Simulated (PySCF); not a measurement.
As, charge +1, triplet. Base run: DF-M062X/def2-TZVPD (PySCF).

Here is a job for PySCF.
```python
from pyscf import gto, scf, dft
import numpy

mol = gto.M(
    atom='''
As    0.00000000    0.00000000    0.00000000
''',
    basis='def2-tzvpd',
    charge=1,
    spin=2,
    verbose=4,
)
print('smallest overlap eigenvalue', numpy.linalg.eigvalsh(mol.intor('int1e_ovlp'))[0])

mf = dft.UKS(mol)
mf.xc = 'm062x'
mf = mf.density_fit(auxbasis='def2-universal-jkfit')
mf.kernel()
mf.analyze()
```

Each row names what was changed in the base input (with any setting that the change needs).

```tsv
change	ΔE vs base (µEh)	basis functions	orbitals kept	SCF cycles
base	0.0	54	54	8
remove_linear_dep_ threshold = 1e-2	0.0	54	54	8
remove_linear_dep_ threshold = 1e-8	0.0	54	54	8
remove_linear_dep_ threshold = 1e-5	0.0	54	54	8
remove_linear_dep_ threshold = 1e-4	0.0	54	54	8
remove_linear_dep_ threshold = 1e-3	0.0	54	54	8
remove_linear_dep_ threshold = 1e-6	0.0	54	54	8
cart = on	-6451	62	62	8
```

Open shells are given as the SCF converged; they aren't shown to be the lowest states, and a large step between rows can be another state.
